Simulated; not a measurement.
Program: an electronic-structure code. Geometries: PBE0-D4/def2-TZVP. ΔE: electronic, gas phase. CCSD(T)/CBS is the MP2 limit (def2-TZVPP, def2-QZVPP) plus CCSD(T) − MP2 in def2-TZVPP, frozen cores. This one scheme is used for every species. Functionals use def2-TZVPP. HSE06 is defined as in plane-wave codes. For Ga outer-core shells are correlated without core-valence functions, which leaves a few kJ/mol of doubt a bond. Scalar relativity is left out up to krypton. One conformer a species, not always the lowest. Close contacts that the SMILES don't draw, and that count in the energies: Ga···O 2.24 Å in `O[SiH2][CH2][GaH2]`.

Consider the formal exchange of groups at a C–C bond: `[SiH3]C[CH2][GaH2]` + `O[SiH3]` → `O[SiH2][CH2][GaH2]` + `C[SiH3]`.

`[SiH3]C[CH2][GaH2]`:

Cartesian coordinates in Å:
```
Si -0.406 1.397 0.620
C 0.482 0.693 -0.863
C 0.944 -0.713 -0.451
Ga -0.627 -1.689 0.304
H -1.297 0.260 1.090
H 0.515 1.675 1.752
H -1.286 2.572 0.389
H -0.238 0.635 -1.688
H 1.300 1.339 -1.202
H 1.353 -1.261 -1.306
H 1.740 -0.655 0.296
H -1.905 -1.791 -0.613
H -0.574 -2.462 1.672
```

`O[SiH3]`:

Cartesian coordinates in Å:
```
O 0.854 0.208 -0.933
Si -0.352 -0.107 0.145
H 1.690 0.522 -0.589
H 0.042 -1.163 1.118
H -1.506 -0.569 -0.659
H -0.729 1.109 0.918
```

`O[SiH2][CH2][GaH2]`:

Z-matrix (Å, degrees):
```
Si
C 1 1.831
Ga 1 2.844 2 45.2
O 1 1.699 2 97.0 3 -5.6
H 1 1.488 2 116.3 3 108.5
H 1 1.487 2 117.6 3 -120.2
H 2 1.090 1 113.8 3 117.0
H 2 1.090 1 113.4 3 -116.7
H 3 1.572 1 112.6 2 106.9
H 3 1.570 1 118.7 2 -101.6
H 4 0.958 1 124.5 2 165.4
```

`C[SiH3]`:

Z-matrix (Å, degrees):
```
C
Si 1 1.871
H 1 1.092 2 110.8
H 1 1.092 2 110.8 3 -120.0
H 1 1.092 2 110.8 3 120.0
H 2 1.488 1 110.7 3 -179.9
H 2 1.488 1 110.7 3 -59.9
H 2 1.488 1 110.7 3 60.1
```

```csv
level,ΔE (eV)
r2SCAN0-D4,-1.10
HSE06-D4,-1.03
BHLYP-D4,-1.07
revPBE,-1.01
HSE06,-1.05
HF/def2-SVP,-1.21
CCSD/def2-TZVPP,-1.05
HF/CBS(def2),-1.09
```

Problem. What does CCSD(T)/CBS give? (Estimate.)

Solution. Computed: -1.03 eV. The listed levels differ from it by -0.07, 0.00, -0.04, 0.02, -0.02, -0.18, -0.02, -0.06 eV.

Largest T1 diagnostic among the species: 0.012.

From PBE to PBE0 (25 % exact exchange), in def2-TZVPP and without D4, ΔE moves by −0.04 eV. Leaving LDA and LC-ωPBE aside and taking each functional with its dispersion term where it has one, the values, not all of them listed here, spread over 0.16 eV, from B97M-V to revPBE-D4.

CCSD(T)/CBS has its own doubt, a few kJ/mol and more with outer-core shells, so smaller differences from it don't rank the levels.

Wall-clock times of runs on species here (6 to 13 atoms): revPBE-D4/def2-TZVPP single point (4 runs), 0.65 to 3.6 s each on 2 to 4 threads; PBE0-D4/def2-TZVPP single point (4 runs), 0.7 to 5.5 s each on 2 to 4 threads; LC-wPBE/def2-TZVPP single point (3 runs), 0.75 to 5 s each on 2 to 4 threads; r2SCAN0-D4/def2-TZVPP single point (4 runs), 1.2 to 9.5 s each on 2 to 4 threads; B97M-V/def2-TZVPP single point (4 runs), 2.5 to 14 s each on 2 to 4 threads; PBE0-D4/def2-TZVP vibrational analysis (4 runs), 18 s to 3.8 min each on 2 to 4 threads, plus one NVIDIA H100 GPU for one of the runs. They ran on various AMD EPYC and Arm Neoverse processors (where recorded). Some hosts and some GPUs were shared, so the times are rough. The program was a development build.
